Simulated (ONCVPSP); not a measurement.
**Which change was made? (Ac, ONCV)**

ONCVPSP 4.0.1 input, shortened (lines: element, Z, core and valence counts, functional; n l f; lmax; l rc ep ncon nbas qcut; lloc lpopt rc5 dvloc0; l nproj debl; icmod fcfact rcfact), LDA (Perdew-Wang 92), fully relativistic:

```
  Ac 89.00   13    3  -001012      upf
    1    0    2.00
    2    0    2.00
    2    1    6.00
    3    0    2.00
    3    1    6.00
    3    2   10.00
    4    0    2.00
    4    1    6.00
    4    2   10.00
    4    3   14.00
    5    0    2.00
    5    1    6.00
    5    2   10.00
    6    0    2.00
    6    1    6.00
    6    2    1.00
    3
    0    2.55    0.00    5    9    5.00
    1    2.00    0.00    3    6    3.70
    2    4.00    0.00    4    9    3.40
    3    4.20    0.19    4    7    2.50
    4    5    1.25    6.00
    0    2    2.60
    1    2    0.50
    2    1    3.20
    3    1    1.60
    3    4.00    1.65
```

Open shells are filled in proportion to 2j + 1.

In the s channel the program set the typed energies aside and used -1.953, 0.050 Ha. In the p channel the program set the typed energies aside and used -1.134, 0.250 Ha (j = l + 1/2; the other j can differ). In the f channel the program set the typed energies aside and used -0.442 Ha (j = l + 1/2; the other j can differ).

Cutoffs, loose and tight: the cutoffs (Ha) at which the residual kinetic energy of the hardest occupied pseudo-wave falls to 1 and 0.1 mHa per electron. They do not see the model core or the augmentation charge, which bear on the density cutoff. Test errors are all-electron minus pseudo excitation energies from the reference, over the configurations 6s2 6p6 6d1 7s2; 6s2 6p6 6d1 7s1; 6s2 6p6 6d0; 6s2 6p6 6d0 7s2 7p1; variants that change the core or the reference have their own tests. The largest error is taken over the tests solved by every variant that gives reliable tests at all, those not shown here included: 6s2 6p6 6d0; 6s2 6p6 6d1 7s1; 6s2 6p6 6d1 7s2.

The base gives: outcome: generated, projector energies reset by the program; cutoff, loose: 22 Ha; cutoff, tight: 40 Ha; bound ghosts: s; GHOST(+) flags above zero: p3/2, f7/2, p1/2, f5/2; largest test error (meV): -17.

**Question.** After one change the result is: outcome: generated, projector energies reset by the program; cutoff, loose: 9.4 Ha; cutoff, tight: 11 Ha; bound ghosts: s; GHOST(+) flags above zero: p3/2, f7/2, p1/2, f5/2; largest test error (meV): -16. Which change was it?
A. p: rc 1.42
B. p: rc 2.6
C. p: rc 1.74

**Answer.** B. The others give: p: rc 1.74 → outcome: generated, projector energies reset by the program; cutoff, loose: 34 Ha; cutoff, tight: 56 Ha; bound ghosts: s; GHOST(+) flags above zero: p3/2, f7/2, p1/2, f5/2; largest test error (meV): -16 | p: rc 1.42 → outcome: generated, projector energies reset by the program; bound ghosts: s, p3/2; GHOST(+) flags above zero: f7/2, p1/2, f5/2; largest test error (meV): -16.

Time and hardware: 4 timed runs behind this took 7.5 to 7.8 s of wall time each, on one thread (processor not recorded).
